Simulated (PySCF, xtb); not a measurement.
C3H4O3, SMILES O=CC1OCO1.

xtb 6.7.1 with GFN2-xTB at its own geometry gives an orbital gap of 2.92 eV and a dipole moment of 2.53 D.

The structure is a stationary point at r2SCAN-D4/def2-SVP. Other conformers were not sampled.

Q: What does PySCF with PBE/def2-TZVP give? (An estimate is asked for; the answer gives what the named calculation found.)

A: gap 2.99 eV (levels -5.90 and -2.92 eV), dipole 2.53 D.
